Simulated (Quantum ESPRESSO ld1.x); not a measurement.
Species: Rn41+. Configuration: [Ar] 3d10 4s2 4p5 4d9 4f1 (not the ground configuration). All-electron calculation, scalar-relativistic Kohn-Sham, revPBE, spin-unpolarised, spherical densities, point nucleus. Program: ld1.x of Quantum ESPRESSO 7.5.

X-ray form factor f0, the Fourier transform of the density (f0(0) = 45):

sin(theta)/lambda (1/angstrom),f0 (electrons)
0.05,44.947
0.1,44.789
0.15,44.528
0.2,44.166
0.25,43.708
0.3,43.158
0.4,41.809
0.5,40.175
0.6,38.319
0.8,34.220
1,30.033
1.25,25.285
1.5,21.456
2,16.506

Cost: the calculation behind this took 0.81 s (wall time) on one thread (processor not recorded).
